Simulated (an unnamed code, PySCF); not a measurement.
C₈H₉, SMILES Cc1[c]cc(C)cc1 (connectivity only; charge and spin as stated), charge +1, multiplicity 1.

Geometry optimised at PBE0-D3(BJ)/def2-SVP. The spin state was assumed, not searched. The isomer is the one that the SMILES or the coordinates give; other isomers of the formula were not compared.

Vertical ionisation energy (IE) and electron affinity (EA) in eV. Rows of orbital energies are one-electron estimates. Where ΔSCF, EOM or ADC give a negative EA the extra electron is unbound and the value depends on the basis.

| level | IE | EA |
|---|---|---|
| −ε(HOMO), −ε(LUMO), M06-2X/def2-SVP (PySCF) | (withheld) | (withheld) |
| ΔSCF, PBE0/def2-SVPD (unnamed code), final states of multiplicity 2 and 2 | 14.23 | 6.97 |

Some entries are withheld; supply them. (The exact figures need the calculation; the answer reports its results.)


- −ε(HOMO), −ε(LUMO), M06-2X/def2-SVP (PySCF), IE: 13.51
- −ε(HOMO), −ε(LUMO), M06-2X/def2-SVP (PySCF), EA: 7.69

What vertical singlet–triplet gap does ΔSCF give with PBE0/def2-SVPD (unnamed code)? (The exact figures need the calculation; the answer reports its results.)

1.64 eV (triplet above singlet where positive).
